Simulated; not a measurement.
Question: Neutral radium, 88 electrons, occupied as [Rn] 7s1 7d1 (not the ground configuration). All-electron calculation, Dirac Kohn-Sham, BLYP, spin-unpolarised, spherical densities, point nucleus; open shells are shared between the two j in proportion to 2j + 1. Program: a radial shooting solver on a logarithmic mesh with Libxc functionals. Some entries of the table are withheld. Estimate them.

| orbital | occ. | eigenvalue (hartree) | <1/r> (bohr^-1) | r(max) (bohr) |
|---|---|---|---|---|
| 1s1/2 | 2 | -3823.225 | 113.8 | 0.008768 |
| 2s1/2 | 2 | -701.9614 | 28.49 | 0.05186 |
| 2p1/2 | 2 | -675.7617 | 28.40 | 0.03742 |
| 2p3/2 | 4 | -562.6665 | 21.65 | 0.04585 |
| 3s1/2 | 2 | -174.1558 | 10.40 | 0.1461 |
| 3p1/2 | 2 | -162.2968 | 10.30 | 0.1356 |
| 3p3/2 | 4 | -136.5523 | 8.523 | 0.1525 |
| 3d3/2 | 4 | -117.5217 | 8.426 | 0.1177 |
| 3d5/2 | 6 | -112.1859 | 8.052 | 0.1222 |
| 4s1/2 | 2 | -42.78948 | 4.445 | 0.3263 |
| 4p1/2 | 2 | -37.52939 | 4.332 | 0.3229 |
| 4p3/2 | 4 | -30.97450 | 3.719 | 0.3561 |
| 4d3/2 | 4 | -22.52409 | 3.533 | 0.3450 |
| 4d5/2 | 6 | -21.30738 | 3.402 | 0.3547 |
| 4f5/2 | 6 | -10.24491 | 3.112 | (1) |
| 4f7/2 | 8 | -9.94244 | 3.062 | (2) |
| 5s1/2 | 2 | -8.98123 | 1.929 | 0.6894 |
| 5p1/2 | 2 | -7.02687 | 1.814 | 0.7139 |
| 5p3/2 | 4 | -5.58707 | 1.589 | 0.7867 |
| 5d3/2 | 4 | -2.76017 | 1.352 | 0.8680 |
| 5d5/2 | 6 | -2.55614 | 1.303 | 0.8933 |
| 6s1/2 | 2 | -1.39012 | 0.7860 | 1.519 |
| 6p1/2 | 2 | -0.87328 | 0.6816 | 1.686 |
| 6p3/2 | 4 | -0.66454 | 0.5916 | 1.895 |
| 7s1/2 | 1 | -0.19855 | 0.2900 | 3.840 |
| 7d3/2 | 0.4 | -0.02185 | 0.09255 | (3) |
| 7d5/2 | 0.6 | -0.02120 | 0.09130 | (4) |

Answer: 
(1) 4f5/2 r(max) (bohr): 0.3058
(2) 4f7/2 r(max) (bohr): 0.3102
(3) 7d3/2 r(max) (bohr): 11.41
(4) 7d5/2 r(max) (bohr): 11.57

The calculation behind this took 0.89 s (wall time) on one thread (processor not recorded).
